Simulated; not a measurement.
`N[SiH](O)[SiH2]F` + `COC(N)(F)F` → `N[SiH](F)[SiH2]F` + `COC(N)(O)F`  (formal exchange of groups at the Si–O bond)

Isolated molecules relaxed with PBE0-D4/def2-TZVP; ΔE leaves out vibrations. CBS: MP2 limit from def2 TZ/QZ plus the TZ coupled-cluster correction, frozen cores. Each species was taken in one conformer, which may not be the lowest.

`N[SiH](O)[SiH2]F`:

```xyz
11

N    -1.467   -0.194   -1.077
Si   -0.696    0.244    0.384
O    -0.835   -0.769    1.681
Si    1.595    0.426   -0.133
F     2.405   -0.475    0.936
H    -2.464   -0.105   -1.193
H    -1.086   -0.891   -1.695
H    -1.348    1.500    0.822
H    -0.147   -1.424    1.813
H     2.132    1.810   -0.055
H     1.911   -0.122   -1.482
```

`COC(N)(F)F`:

Z-matrix (Å, degrees):
```
C
O 1 1.423
H 1 1.092 2 110.9
H 1 1.092 2 110.9 3 -122.3
H 1 1.088 2 105.9 3 118.8
C 2 1.362 1 116.0 3 61.2
F 6 1.358 2 109.8 1 -58.2
N 6 1.404 2 113.1 1 180.0
F 6 1.358 2 109.8 1 58.2
H 8 1.011 6 109.9 2 -60.0
H 8 1.011 6 109.9 2 60.4
```

`N[SiH](F)[SiH2]F`:

```xyz
10

N     1.551    0.706    0.281
Si    0.316    0.318   -0.816
F     0.740   -0.729   -1.963
Si   -1.402   -0.646    0.465
F    -0.699   -1.361    1.727
H     2.298    1.343    0.061
H     1.779    0.103    1.054
H    -0.063    1.554   -1.543
H    -2.189   -1.677   -0.259
H    -2.330    0.388    0.994
```

`COC(N)(O)F`:

Cartesian coordinates in Å:
```
C -0.550 1.473 -0.576
O -0.867 0.324 0.195
C 0.184 -0.509 0.480
N 0.805 -1.041 -0.677
O -0.285 -1.486 1.317
F 1.163 0.213 1.143
H -1.502 1.928 -0.843
H -0.003 1.193 -1.478
H 0.044 2.180 0.007
H 1.686 -1.470 -0.429
H 0.202 -1.738 -1.093
H -0.876 -1.066 1.953
```

| species | SCS-MP2/def2-TZVPP energy (Eh) |
| --- | --- |
| `N[SiH](O)[SiH2]F` | -811.32731 |
| `COC(N)(F)F` | -408.27618 |
| `N[SiH](F)[SiH2]F` | -835.35484 |
| `COC(N)(O)F` | -384.26866 |

Task: Work out ΔE.

Result: ΔE = (-835.35484) + (-384.26866) − (-811.32731) − (-408.27618) = -0.02001 Eh = -52.5 kJ/mol. CCSD(T)/CBS gives -52.8 kJ/mol.

Largest T1 diagnostic among the species: 0.012.

Wall-clock times of runs on species here (10 to 12 atoms): PBE0-D4/def2-TZVPP single point (4 runs), 2.8 to 3.5 s each; PBE0-D4/def2-TZVP relaxation (4 runs), 25 to 68 s each; CCSD(T)/def2-TZVPP single point (4 runs), 2.2 to 5.4 min each. They ran on 4 threads of various Arm Neoverse and Intel Xeon processors. The hosts were shared, and the program was a development build.
